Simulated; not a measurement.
Reactions of CH3AlFN, SMILES `N=[CH][AlH][F]`.

Computed with an electronic-structure code on PBE0-D4/def2-TZVP structures; ΔE is electronic, products minus reactants. CCSD(T)/CBS adds triple-zeta CCSD(T) − MP2 to the extrapolated MP2 energy (def2 sets, frozen cores). This one scheme is used for every species. Functionals use def2-TZVPP. B3LYP here is the variant with VWN-RPA as its local correlation; programs differ in this. For Se outer-core shells are correlated without core-valence functions, which leaves a few kJ/mol of doubt a bond. Scalar relativity is left out up to krypton. Each species was taken in one conformer, which may not be the lowest.

```
                                                                     reaction  B3LYP-D4 (kcal/mol)  HF/CBS(def2) (kcal/mol)
                       `N=[CH][AlH][F]` + `COC=O` → `C[O][AlH][F]` + `N=CC=O`                -22.7                    -24.5
                           `N=[CH][AlH][F]` + H₂Se → `N=C[SeH]` + `[F][AlH2]`                  2.7                      4.3
  `N=[CH][AlH][F]` + `C[SiH2]O[SiH3]` → `[CH3][AlH][CH]=N` + `F[SiH2]O[SiH3]`                 10.0                      7.7
                 `N=[CH][AlH][F]` + `CO[SiH2]C` → `C[SiH2][AlH][F]` + `COC=N`                 16.2                     19.6
                      `N=[CH][AlH][F]` + `O=CBF` → `F[BH][AlH][F]` + `N=CC=O`                  5.4                      6.2
                   `N=[CH][AlH][F]` + `O[SiH3]` → `[F][AlH][O][SiH3]` + `C=N`                -42.4                    -47.4
`N=[CH][AlH][F]` + `CC(C)(C)C[SiH3]` → `N=[CH][AlH][CH2][SiH3]` + `CC(C)(C)F`                 41.3                     38.7
                             `N=[CH][AlH][F]` + PH₃ → `[F][AlH][PH2]` + `C=N`                -13.2                    -13.6
                 `N=[CH][AlH][F]` + `COC(=N)O` → `N=[C](O)[AlH][F]` + `COC=N`                 -6.1                     -2.9
```

Give the CCSD(T)/CBS values in the same order. (An estimate is asked.)

The calculation gave: -23.6, 4.1, 9.5, 17.8, 5.9, -42.4, 43.5, -14.2, -5.2 kcal/mol.

Largest T1 diagnostic: 0.015, for `COC=O`.

Wall-clock times of runs on species here (3 to 20 atoms): PBE0-D4/def2-TZVPP single point (25 runs), 0.3 to 6.5 s each on 2 to 4 threads, plus one NVIDIA H100 GPU for one of the runs; PBE0-D4/def2-TZVP vibrational analysis (23 runs), 3 s to 6.1 min each on 2 to 4 threads. They ran on various AMD EPYC, Arm Neoverse and Intel Xeon processors (where recorded). Some hosts and some GPUs were shared, so the times are rough. The program was a development build.
